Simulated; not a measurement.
`C[CH](C)[AlH][NH2]` + `C=NBF` → `C=N[BH][AlH][NH2]` + `CC(C)F`  (formal exchange of groups at the Al–C bond)

Isolated molecules relaxed with PBE0-D4/def2-TZVP; ΔE leaves out vibrations. CCSD(T)/CBS adds triple-zeta CCSD(T) − MP2 to the extrapolated MP2 energy (def2 sets, frozen cores). DFT in def2-TZVPP. One conformer a species, not always the lowest.

`C[CH](C)[AlH][NH2]`:

```xyz
15

C     0.156   -0.123    1.511
C    -0.652   -0.289    0.226
C    -1.694    0.822    0.081
Al    0.470   -0.436   -1.385
N     2.233   -0.442   -1.227
H     0.737    0.805    1.503
H    -0.496   -0.081    2.393
H     0.860   -0.946    1.667
H    -1.199   -1.242    0.292
H    -1.224    1.810    0.024
H    -2.307    0.702   -0.817
H    -2.376    0.846    0.941
H    -0.123   -0.541   -2.856
H     2.878   -0.509   -1.997
H     2.738   -0.376   -0.358
```

`C=NBF`:

```xyz
7

C    -0.082    0.484    1.216
N     0.006    0.037    0.065
B     0.056   -0.491   -1.198
F     1.088   -0.215   -2.004
H     0.335   -0.053    2.076
H    -0.577    1.438    1.428
H    -0.826   -1.200   -1.582
```

`C=N[BH][AlH][NH2]`:

Cartesian coordinates in Å:
```
C 0.451 -1.799 1.316
N 0.792 -0.630 1.043
B 1.117 0.628 0.709
Al -0.082 1.501 -0.822
N -1.371 0.500 -1.515
H 0.889 -2.653 0.795
H -0.293 -2.005 2.089
H 2.032 1.145 1.286
H 0.043 2.969 -1.425
H -1.573 -0.447 -1.238
H -2.005 0.792 -2.241
```

`CC(C)F`:

Z-matrix (Å, degrees):
```
C
C 1 1.508
H 1 1.091 2 110.6
H 1 1.092 2 110.3 3 119.9
H 1 1.092 2 110.4 3 -120.2
C 2 1.508 1 113.9 3 177.3
F 2 1.396 1 108.3 3 56.9
H 2 1.096 1 110.1 3 -58.5
H 6 1.091 2 110.6 1 -177.3
H 6 1.092 2 110.4 1 -57.1
H 6 1.092 2 110.3 1 62.8
```

Problem. Is it downhill or uphill in electronic energy at CCSD(T)/CBS, and by how much? (An estimate is asked.)

Solution. The calculation gave: Uphill: ΔE = +1.69 eV.

Problem. What do these levels give: LDA (SPW92), B2PLYP, r2SCANh, r2SCAN0, MP2/def2-TZVPP, SCS-MP2/def2-TZVPP? (Best estimate.)

Solution. Computed: LDA (SPW92) 1.42, B2PLYP 1.68, r2SCANh 1.58, r2SCAN0 1.64, MP2/def2-TZVPP 1.85, SCS-MP2/def2-TZVPP 1.81 eV.

Largest T1 diagnostic among the species: 0.017.

Leaving LDA and LC-ωPBE aside and taking each functional with its dispersion term where it has one, the values, not all of them listed here, spread over 0.30 eV, from PBE-D4 to BHLYP-D4. From PBE to PBE0 (25 % exact exchange), in def2-TZVPP and without D4, ΔE moves by +0.13 eV.

Wall-clock times of runs on species here (7 to 15 atoms): LC-wPBE/def2-TZVPP single point (3 runs), 1.8 to 9.5 s each on 2 to 4 threads, plus one NVIDIA H100 GPU for one of the runs; PBE0-D4/def2-TZVPP single point (4 runs), 2.1 to 7 s each on 2 to 4 threads, plus one NVIDIA H100 GPU for one of the runs; PBE0-D4/def2-TZVP relaxation (4 runs), 16 to 57 s each on 2 to 4 threads, plus one NVIDIA H100 GPU for one of the runs; PBE0-D4/def2-TZVP vibrational analysis (4 runs), 64 s to 3.3 min each on 2 to 4 threads, plus one NVIDIA H100 GPU for one of the runs. They ran on AMD EPYC 7R13 or Arm Neoverse V1 (where recorded). Some hosts and some GPUs were shared, and the program was a development build.
